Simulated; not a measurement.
C₄H₃CoN₂O₃⁻, that is Co(NO)(CO)2(CNMe) with one electron more. The state is a doublet with charge -1. Geometry r2SCAN-D4/def2-SVP, that of the neutral singlet; atoms count from 1.

```xyz
13

Co    1.267   -0.801   -0.212
N     2.075   -1.304    1.126
O     2.668   -1.672    2.051
C     0.670   -2.089   -1.288
O     0.302   -2.939   -1.972
C     2.179    0.270   -1.305
O     2.794    0.951   -1.999
C    -0.251    0.166    0.137
N    -1.222    0.782    0.390
C    -2.384    1.511    0.704
H    -3.113    0.866    1.220
H    -2.848    1.901   -0.215
H    -2.137    2.359    1.361
```

The highest occupied level of the charge -1 doublet lies above zero (up to 1.63 eV). By energy differences it is unbound by 0.11 eV (vertical, against the charge 0 singlet, at PBE0-D4/def2-SVP) and held by the finite basis.

(1) Estimate the Mulliken populations from the PBE0/def2-SVP orbitals of the program.

(2) Where does the spin sit?

(3) And the Mayer bond orders between heavy atoms (over 0.3)?

Answers

(1) 
| atom | charge (e) | spin (α − β) | d electrons |
| --- | --- | --- | --- |
| Co1 | -0.34 | 0.30 | 7.50 |
| N2 | -0.07 | 0.60 | – |
| O3 | -0.32 | 0.23 | – |
| C4 | 0.03 | -0.01 | – |
| O5 | -0.16 | -0.02 | – |
| C6 | 0.03 | -0.01 | – |
| O7 | -0.16 | -0.03 | – |
| C8 | -0.05 | -0.03 | – |
| N9 | -0.18 | -0.02 | – |
| C10 | 0.09 | 0.00 | – |
| H11 | 0.04 | 0.00 | – |
| H12 | 0.04 | 0.00 | – |
| H13 | 0.04 | 0.00 | – |
Mulliken values depend strongly on the basis.

(2) Summed by element: Co 0.30, N 0.57, O 0.18, C -0.05, H 0.00, of 1 unpaired in all. Largest on single atoms: N2 0.60, Co1 0.30, O3 0.23.

(3) Co1–N2 1.09 (1.64 Å); Co1–C4 1.31 (1.78 Å); Co1–C6 1.30 (1.78 Å); Co1–C8 1.17 (1.83 Å); N2–O3 1.72 (1.16 Å); C4–O5 2.21 (1.15 Å); C6–O7 2.21 (1.15 Å); C8–N9 2.15 (1.18 Å); N9–C10 1.00 (1.41 Å).
